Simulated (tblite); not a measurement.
Species: C5H7O2 (doublet state).
Structure used (GFN2-xTB), in Å, numbered top down from 1:
```xyz
14
C5H7O2 angstrom
C     -2.0191    0.9830   -0.0024
C     -1.7339   -0.1402    0.5610
C     -0.4695   -0.9764    0.3858
C      0.4233   -0.4893   -0.7486
O      0.8824    0.8495   -0.5368
C      1.8793    1.0106    0.3120
O      2.4588    0.1539    0.9124
H     -1.6148    1.6857   -0.6903
H     -2.4250   -0.5907    1.2670
H      0.0913   -0.9551    1.3239
H     -0.7562   -2.0105    0.1847
H      1.2935   -1.1488   -0.8398
H     -0.1256   -0.4584   -1.6915
H      2.1150    2.0862    0.3805
```

Computed with GFN2-xTB (tblite): harmonic, unscaled wavenumbers at the GFN2-xTB geometry, gas phase. This tight-binding method is rough: wavenumbers can miss measured ones by several per cent, in bad cases by 10 to 20. One conformer, not necessarily the lowest. Open shells enter through the occupations alone, without spin polarisation, and single modes of such species can be off by tens of per cent.

Harmonic wavenumbers (cm⁻¹): 43.5, 85.9, 124.2, 193.8, 272.9, 308.4, 410.3, 529.3, 587.0, 723.1, 748.4, 835.7, 868.6, 900.6, 938.9, 978.3, 1018.7, 1071.0, 1142.4, 1181.3, 1200.1, 1242.1, 1302.1, 1323.8, 1354.8, 1426.4, 1440.3, 1727.2, 1785.7, 2830.1, 2937.4, 2964.6, 2978.0, 2983.0, 2991.0, 3214.6.

A = 5296, B = 1768, C = 1622 MHz; mass 99.045 u (most abundant isotopes); point group C1, symmetry number 1; spin multiplicity 2.

**Question.** Zero-point energy?

**Answer.** ½Σν̃ = 23332 cm⁻¹ = 66.71 kcal/mol.

**Question.** Entropy at 298.15 K, 1 bar (ideal gas, RRHO, classical rotation)?

**Answer.** Translation 39.72, rotation 27.45, vibration 20.68, spin (R ln 2) 1.38: S = 89.2 cal/(mol K).

**Question.** And Cp and H(298.15 K) − H(0)?

**Answer.** Cp = 28.92 cal/(mol K), of which vibrations give 20.97 (their classical limit is 36 R = 71.5); H(298.15 K) − H(0) = 5.54 kcal/mol without the zero-point energy, 3.17 from vibrations.

**Question.** How do the functions run with temperature in this model?

**Answer.** 
| T (K) | S (cal/(mol K)) | Cp (cal/(mol K)) | H − H(0) (kcal/mol) | G − H(0) (kcal/mol) | ln q(vib) |
| --- | --- | --- | --- | --- | --- |
| 100 | 66.4 | 15.6 | 1.18 | -5.47 | 1.39 |
| 200 | 79.2 | 21.9 | 3.05 | -12.79 | 3.28 |
| 300 | 89.4 | 29.1 | 5.59 | -21.23 | 5.09 |
| 500 | 107.5 | 42.3 | 12.80 | -40.96 | 8.66 |
| 800 | 130.4 | 55.1 | 27.59 | -76.77 | 13.85 |
| 1000 | 143.4 | 60.6 | 39.19 | -104.18 | 17.09 |

q(vib) and H(0) count from the zero-point level.

**Question.** Blend soft modes into free rotors: weight 1/[1 + (100 cm⁻¹/ν̃)⁴] for the oscillator and the rest for a rotor with moment μB/(μ + B), μ = h/(8π²ν), B = 10⁻⁴⁴ kg m². What vibrational entropy results?

**Answer.** 18.73 cal/(mol K) in place of 20.68, which changes −T·S at 298.15 K by +0.58 kcal/mol.

**Question.** Which modes carry the vibrational entropy at 298.15 K?

**Answer.** 43.5 cm⁻¹: 5.09; 85.9 cm⁻¹: 3.75; 124.2 cm⁻¹: 3.03; 193.8 cm⁻¹: 2.19; 272.9 cm⁻¹: 1.58; 308.4 cm⁻¹: 1.37 cal/(mol K); the other 30 give 3.66 together.

Hindered rotation and anharmonicity are outside this model. Other conformers, if any are populated, would add a mixing term that is left out. The structure is chiral; the term R ln 2 for an equal mix with its mirror image is left out.

The GFN2-xTB harmonic vibrations run behind this (14 atoms in its input) took 0.26 s on one thread of Arm Neoverse V2, with a peak memory of 0.18 GiB. The host was shared, so the time is rough.
